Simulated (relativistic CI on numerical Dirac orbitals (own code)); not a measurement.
Slater and spin-orbit integrals, Md XVII

Calculated at this level of theory: Dirac-Coulomb-Breit CI, KLI orbitals optimised for each configuration, model QED (radiative potential, 1s self-energy scaled to tabulated hydrogen-like ionisation energies), unscaled Slater integrals (own radial code, finite nucleus).

Slater integrals F^k, G^k are unscaled and averaged over j, outside the closed core [Xe] 4f14 5d10; ζ comes from projecting the Hamiltonian with its Breit term on Σ l·s of the shell.

- 5f⁵6s²: F^2(5f,5f) = 124630, F^4(5f,5f) = 84066, F^6(5f,5f) = 62842, ζ(5f) = 6746.7 cm⁻¹; <r>(5f) = 0.8243, <r^2>(5f) = 0.7751 (bohr units).
- 5f⁴6s²6p: F^2(5f,5f) = 125520, F^4(5f,5f) = 84714, F^6(5f,5f) = 63352, ζ(5f) = 7015.1, F^2(5f,6p) = 83329, G^2(5f,6p) = 40554, G^4(5f,6p) = 33338, ζ(6p) = 168740 cm⁻¹; <r>(5f) = 0.8182, <r^2>(5f) = 0.7636, <r>(6p) = 1.185, <r^2>(6p) = 1.56 (bohr units).
- 5f⁶6s: F^2(5f,5f) = 124090, F^4(5f,5f) = 83681, F^6(5f,5f) = 62540, ζ(5f) = 6621, G^3(5f,6s) = 53447 cm⁻¹; <r>(5f) = 0.8281, <r^2>(5f) = 0.7824, <r>(6s) = 1.06, <r^2>(6s) = 1.245 (bohr units).

Averages of the first 9 configurations, taken without configuration mixing, which lowers the lowest level and can move excited configurations by several eV; other configurations of the list can lie among them:

| Configuration | Parity | States | Average energy above the lowest level (eV) |
| --- | --- | --- | --- |
| 5f⁵6s² | odd | 2002 | 17.0 |
| 5f⁴6s²6p | odd | 6006 | 33.7 |
| 5f⁶6s | even | 6006 | 50.3 |
| 5f³6s²6p7s | even | 4368 | 148.8 |
| 5f⁴6s²7s | even | 2002 | 128.3 |
| 5f⁴6s²8s | even | 2002 | 195.9 |
| 5f³6s²7s² | odd | 364 | 247.3 |
| 5f²6s²6p7s² | odd | 546 | 271.6 |
| 5f²6s²7s²8s | even | 182 | 444.0 |

Run time: the run behind this needed 2.8 s (wall time) on one thread of AMD EPYC 7R43 (Zen 3). The host was shared with other jobs, which can slow a run.
